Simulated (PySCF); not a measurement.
Geometry:
```json
{"atom": "C1", "x (Å)": "-2.942", "y (Å)": "-1.085", "z (Å)": "0.262"}
{"atom": "C2", "x (Å)": "-2.046", "y (Å)": "0.119", "z (Å)": "0.540"}
{"atom": "C3", "x (Å)": "-2.430", "y (Å)": "1.304", "z (Å)": "-0.339"}
{"atom": "O4", "x (Å)": "-0.719", "y (Å)": "-0.277", "z (Å)": "0.337"}
{"atom": "Si5", "x (Å)": "0.625", "y (Å)": "0.588", "z (Å)": "0.159"}
{"atom": "O6", "x (Å)": "1.736", "y (Å)": "-0.578", "z (Å)": "0.166"}
{"atom": "Si7", "x (Å)": "3.305", "y (Å)": "-0.856", "z (Å)": "-0.079"}
{"atom": "O8", "x (Å)": "3.857", "y (Å)": "0.070", "z (Å)": "-1.282"}
{"atom": "O9", "x (Å)": "4.200", "y (Å)": "-0.471", "z (Å)": "1.226"}
{"atom": "H10", "x (Å)": "-3.977", "y (Å)": "-0.848", "z (Å)": "0.493"}
{"atom": "H11", "x (Å)": "-2.625", "y (Å)": "-1.928", "z (Å)": "0.870"}
{"atom": "H12", "x (Å)": "-2.863", "y (Å)": "-1.366", "z (Å)": "-0.785"}
{"atom": "H13", "x (Å)": "-2.151", "y (Å)": "0.415", "z (Å)": "1.596"}
{"atom": "H14", "x (Å)": "-3.479", "y (Å)": "1.549", "z (Å)": "-0.199"}
{"atom": "H15", "x (Å)": "-2.256", "y (Å)": "1.055", "z (Å)": "-1.382"}
{"atom": "H16", "x (Å)": "-1.823", "y (Å)": "2.169", "z (Å)": "-0.083"}
{"atom": "H17", "x (Å)": "0.859", "y (Å)": "1.481", "z (Å)": "1.300"}
{"atom": "H18", "x (Å)": "0.681", "y (Å)": "1.319", "z (Å)": "-1.105"}
{"atom": "H19", "x (Å)": "3.368", "y (Å)": "-2.270", "z (Å)": "-0.397"}
{"atom": "H20", "x (Å)": "4.748", "y (Å)": "0.403", "z (Å)": "-1.229"}
{"atom": "H21", "x (Å)": "3.925", "y (Å)": "-0.775", "z (Å)": "2.086"}
```

PySCF 2.14.0 with density-fitted response routines calculation with coordinates at the GFN2-xTB level and PBE0/pcSseg-1 with gauge-including orbitals; non-relativistic, a single conformation, no solvent model, equivalent nuclei averaged.

Scale: ¹³C, ¹H, ²⁹Si vs TMS; H2O for ¹⁷O (reference shieldings calculated alike).

```csv
atoms,nucleus,count,δ (ppm)
H19,¹H,1,?
H20/H21,¹H,2,2.03
C1/C3,¹³C,2,?
C2,¹³C,1,?
O6,¹⁷O,1,94.4
H10/H11/H12/H14/H15/H16,¹H,6,1.30
H13,¹H,1,?
Si7,²⁹Si,1,-62.6
O8/O9,¹⁷O,2,54.3
O4,¹⁷O,1,76.3
Si5,²⁹Si,1,-47.1
H17/H18,¹H,2,5.21
```

Question: Complete the table.

Answer: 
- C2: 68.3 ppm, sp3 CH bonded to O; deshielded by the electronegative neighbour
- C1/C3: 28.4 ppm, methyl carbon; a saturated carbon with 1 carbon neighbour and no heteroatom attached
- H19: 4.55 ppm, hydrogen on a silicon bonded to 3 O
- H13: 4.44 ppm, hydrogen on an sp3 CH bonded to O; its carbon carries O, hence the downfield position

OH/NH shifts are gas-phase values; hydrogen bonding in solution moves them, usually downfield. Shifts are as computed. Against solution values, carbons near 30 ppm lie about +3 ppm off and those near 130 ppm about +5 ppm. Of 1309 compounds with measured shifts, 239 miss one by over three times the rms of a fit or turn the order of signals round; such compounds aren't used in these exercises. Experimental scales use liquid or dissolved standards, which lie at an offset from isolated H2O (liquid H2O: subtract about 36 ppm).

Time and hardware: the PBE0/pcSseg-1 NMR shielding run behind this (21 atoms in its input) took 1.9 min on one thread of Arm Neoverse N1, with a peak memory of 1.1 GiB. The host was shared with other jobs.
